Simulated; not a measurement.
All-electron atom: Pa4+ in [Rn] 5f1 (the NIST ground configuration). Calculated with a radial shooting solver on a logarithmic mesh with Libxc functionals: scalar-relativistic Kohn-Sham, exchange-only B88, spin-polarised, spherical densities, finite nucleus; open shells are filled with parallel spins first (spin-orbit coupling, left out, can overturn this in heavy ions); Fermi nuclear charge, rms radius 5.6995 fm.

Radial electron density D(r) = 4 pi r^2 rho(r):

| r (bohr) | D(r) (e/bohr) | spin D(r) |
|---|---|---|
| 0.0007463 | 14.05 | -0.00000823 |
| 0.001011 | 21.14 | -0.0000123 |
| 0.001371 | 31.21 | -0.0000179 |
| 0.001843 | 44.56 | -0.0000251 |
| 0.002498 | 62.20 | -0.0000341 |
| 0.003385 | 83.14 | -0.0000440 |
| 0.004588 | 104.9 | -0.0000533 |
| 0.006218 | 122.8 | -0.0000602 |
| 0.008427 | 130.9 | -0.0000667 |
| 0.01142 | 126.6 | -0.0000854 |
| 0.01548 | 116.8 | -0.000149 |
| 0.02081 | 118.8 | -0.000301 |
| 0.0282 | 144.7 | -0.000590 |
| 0.03822 | 174.8 | -0.00101 |
| 0.0518 | 169.8 | -0.00138 |
| 0.07021 | 142.7 | 0.000283 |
| 0.09515 | 154.7 | 0.0134 |
| 0.129 | 168.7 | 0.0580 |
| 0.1748 | 121.0 | 0.137 |
| 0.235 | 107.4 | 0.186 |
| 0.3184 | 120.2 | 0.115 |
| 0.4316 | 71.83 | -0.00161 |
| 0.5849 | 40.72 | 0.130 |
| 0.7927 | 32.36 | 0.566 |
| 1.074 | 17.28 | 0.839 |
| 1.456 | 9.993 | 0.662 |
| 1.973 | 5.154 | 0.292 |
| 2.653 | 1.288 | 0.0711 |
| 3.595 | 0.1097 | 0.00841 |
| 4.873 | 0.002516 | 0.000412 |

D(r) has 4 maxima, at r = 0.00877, 0.0431, 0.120, 0.296 bohr, and minima at 0.0176, 0.0761, 0.212 bohr, inside which lie 1.84, 10.87, 30.03 electrons.

Cost: the calculation behind this took 0.38 s on one thread (processor not recorded).
